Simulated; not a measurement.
What each rung costs, and what it gives

Saddle point of CH$_{4}$OSSi, singlet (CH₄OSSi ([OH][C]([SiH3])[S]) → CH₄OSSi ([O][C]([SiH3])[SH]); bonds formed: H1–S5; bonds broken: H1–O2), PBE0-D4/def2-TZVP structure:

H1  (-1.301, -0.825, -1.821)
O2  (0.028, -0.647, -1.615)
C3  (-0.424, -0.241, -0.505)
Si4  (0.734, 0.401, 0.866)
S5  (-2.109, -0.354, -0.476)
H6  (1.734, -0.660, 1.131)
H7  (1.392, 1.620, 0.338)
H8  (-0.054, 0.708, 2.081)
(Å)

Barriers are electronic and count from the start structure reached by relaxing down the imaginary mode.

Computed with an electronic-structure code (basis: as named in each row); correlated methods freeze the cores. B3LYP uses VWN-RPA correlation. Extrapolation: Hartree–Fock as exp(−7.88 √X), correlation as X^−2.97.

Times are rough, for one single point on 4 threads of a shared host (Arm Neoverse N1).

The estimate by CCSD(T) at an estimated basis limit (MP2 extrapolated from triple and quadruple zeta, plus CCSD(T) − MP2 in triple zeta) is 1.299 eV.

```tsv
method	basis	time (s)	barrier (eV)	method less estimate
HF	STO-3G	under 1	2.064	0.765
PBE-D4	STO-3G	under 1	0.508	-0.791
SPW92	def2-SVP	under 1	0.869	-0.430
PBE-D4	def2-SVP	under 1	0.961	-0.338
B3LYP-D4	6-31G	under 1	1.485	0.186
PBE0-D4	def2-SVP	1	1.182	-0.117
SPW92	def2-TZVPP	1	0.945	-0.354
PBE-D4	def2-TZVPP	2	1.030	-0.269
BLYP-D4	def2-TZVPP	2	1.127	-0.172
CCSD(T)	def2-SVP	2	1.278	-0.021
BHLYP-D4	def2-TZVPP	3	1.510	0.211
B3LYP-D4	def2-TZVPP	3	1.281	-0.018
CAM-B3LYP-D4	def2-TZVPP	3	1.326	0.027
PBE0-D4	def2-TZVPP	3	1.227	-0.072
r2SCAN-D4	def2-TZVPP	4	1.162	-0.137
RPA on PBE	def2-TZVPP	4	1.230	-0.069
wB97M-V	def2-SVP	5	1.255	-0.044
r2SCAN0-D4	def2-TZVPP	6	1.308	0.010
B2PLYP	def2-TZVPP	6	1.263	-0.036
PBE-QIDH	def2-TZVPP	6	1.298	-0.001
B97M-V	def2-TZVPP	8	1.283	-0.016
wB97X-V	def2-TZVPP	8	1.313	0.014
wB97M-V	def2-TZVPP	9	1.314	0.015
MP2	def2-QZVPP	17	1.232	-0.067
CCSD(T)	def2-TZVPP	58	1.302	0.003
```

All methods are single points on the PBE0-D4 structures.

The T1 diagnostic stays at or below 0.022.

Labels in which every atom is bracketed show which atoms are joined, not bond orders.
